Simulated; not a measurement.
Reactions of CH₉AlN₂Si (`NC[SiH2][NH][AlH2]`).

Calculated with an electronic-structure code (gas phase, PBE0-D4/def2-TZVP geometries, no zero-point term in ΔE). CCSD(T)/CBS adds triple-zeta CCSD(T) − MP2 to the extrapolated MP2 energy (def2 sets, frozen cores). This one scheme is used for every species. DFT in def2-TZVPP. Elements past krypton have def2 core potentials. For Br, Te outer-core shells are correlated without core-valence functions, which leaves a few kJ/mol of doubt a bond. Scalar relativity is left out up to krypton. One conformer a species, not always the lowest. Close contacts that the SMILES don't draw, and that count in the energies: H···Al 1.95 Å in `CB[NH][AlH2]`.

| reaction | PBE0-D4 (kcal/mol) | HF/CBS(def2) (kcal/mol) | r2SCAN-D4 (kcal/mol) |
| --- | --- | --- | --- |
| `NC[SiH2][NH][AlH2]` + CH₃SH → `CSCN` + `[AlH2][NH][SiH3]` | 3.6 | 4.6 | 3.2 |
| `NC[SiH2][NH][AlH2]` + H₂Te → `NC[TeH]` + `[AlH2][NH][SiH3]` | 7.0 | 6.8 | 6.9 |
| `NC[SiH2][NH][AlH2]` + H₂O → `NC[SiH2]O` + `[NH2][AlH2]` | -9.1 | -11.3 | -10.6 |
| `NC[SiH2][NH][AlH2]` + `CBN` → `CB[NH][AlH2]` + `NC[SiH2]N` | 5.7 | 10.2 | 5.5 |
| `NC[SiH2][NH][AlH2]` + PH₃ → `NC[SiH2]P` + `[NH2][AlH2]` | 5.9 | 12.2 | 7.1 |
| `NC[SiH2][NH][AlH2]` + CH₃OH → `CO[SiH2]CN` + `[NH2][AlH2]` | -8.6 | -10.5 | -9.7 |
| `NC[SiH2][NH][AlH2]` + `OB[SiH3]` → `OB[SiH2][AlH2]` + `NC[SiH2]N` | 18.7 | 25.8 | 21.1 |
| `NC[SiH2][NH][AlH2]` + `N=C=O` → `O=C=[N][AlH2]` + `NC[SiH2]N` | -10.5 | -14.7 | -10.3 |
| `NC[SiH2][NH][AlH2]` + `O[SiH](O)Br` → `O[SiH](Br)[O][AlH2]` + `NC[SiH2]N` | -13.7 | -17.8 | -14.2 |

Q: Give the CCSD(T)/CBS values in the same order. (An estimate is asked.)

A: the program gave: 4.1, 5.8, -8.8, 6.7, 8.4, -9.1, 22.7, -10.4, -14.5 kcal/mol.

Largest T1 diagnostic: 0.018, for `N=C=O`.

Wall-clock times of runs on species here (3 to 14 atoms): PBE0-D4/def2-TZVPP single point (22 runs), 0.2 to 4.5 s each; PBE0-D4/def2-TZVP vibrational analysis (17 runs), 0.8 s to 3.2 min each. They ran on 2 to 4 threads of various AMD EPYC, Arm Neoverse and Intel Xeon processors (where recorded). Some hosts were shared with other jobs. The program was a development build.
